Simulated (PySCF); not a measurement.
Method: ωB97X-D3(BJ)/def2-TZVP // PBE0-D3(BJ)/def2-TZVP (PySCF). Gas-phase values, no solvent. One relaxed conformer stands for a flexible species; it need not be the lowest. Delta-SCF ions had no search for a lower state. Excitations are Tamm–Dancoff values on a coarser integration grid. The basis has no diffuse functions, so Rydberg states are missing or too high.

Reference species (SMILES): `O=S(O)(=[OH+])O` (O–S–O–H torsion -40°, O–S–O–H torsion -40°) (charge +1, multiplicity 1).

* **adiabatic ionisation energy (no zero-point term)**: 18.22 eV
* **S1–T1 gap (TDA)**: 0.65 eV
* **HOMO–LUMO gap**: 15.56 eV
* **vertical ionisation energy (Delta-SCF)**: 19.25 eV

Changed species: `O=S(=O)(O)[OH2+]` (not the most basic site) (proton added at O4; the reference has proton added at O1).

Predict the effect on the adiabatic ionisation energy (no zero-point term), S1–T1 gap (TDA), HOMO–LUMO gap and vertical ionisation energy (Delta-SCF).

the adiabatic ionisation energy (no zero-point term) decreases by 0.09 eV, to 18.13 eV; the S1–T1 gap (TDA) falls by 0.29 eV, to 0.36 eV; the HOMO–LUMO gap drops by 1.66 eV, to 13.90 eV; the vertical ionisation energy (Delta-SCF) decreases by 0.24 eV, to 19.01 eV.
